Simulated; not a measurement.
Initial-state core-level shifts of neutral copernicium when its valence configuration changes from [Rn] 5f14 6d10 7s2. Method: scalar-relativistic Kohn-Sham, PBE, spin-unpolarised, spherical densities, finite nucleus; Fermi nuclear charge, rms radius 6.07 fm (estimated from 0.836 A^(1/3) + 0.57 fm); computed with a radial shooting solver on a logarithmic mesh with Libxc functionals. Shifts are changes of the shell-averaged eigenvalues in eV (positive: less bound); the change of the density at the nucleus, which sets a Mossbauer isomer shift, is in e/bohr^3, on a base of 4.054e+07.

valence                     1s       4f       5s       5p  density at nucleus
5f13 6d10 7s2 7p1      -13.220  -14.280  -13.465  -12.934               +1296
5f14 6d8 7s2 7p2        -9.011   -9.079   -9.043   -9.032                +803
5f13 6d10 7p3          -17.850  -18.847  -18.037  -17.500               -2623
5f14 6d10 7p2           -5.113   -5.046   -5.055   -5.052               -3413
5f14 6d10 7s1 7p1       -2.774   -2.739   -2.745   -2.743               -1597
5f14 6d10 7s1.5 7p0.5   -1.475   -1.457   -1.460   -1.460                -767
5f14 6d9.5 7s2 7p0.5    -2.382   -2.398   -2.393   -2.391                +208

Run times: 8 timed runs behind this took 0.25 to 0.26 s of wall time each (median 0.26 s), on one thread (processor not recorded).
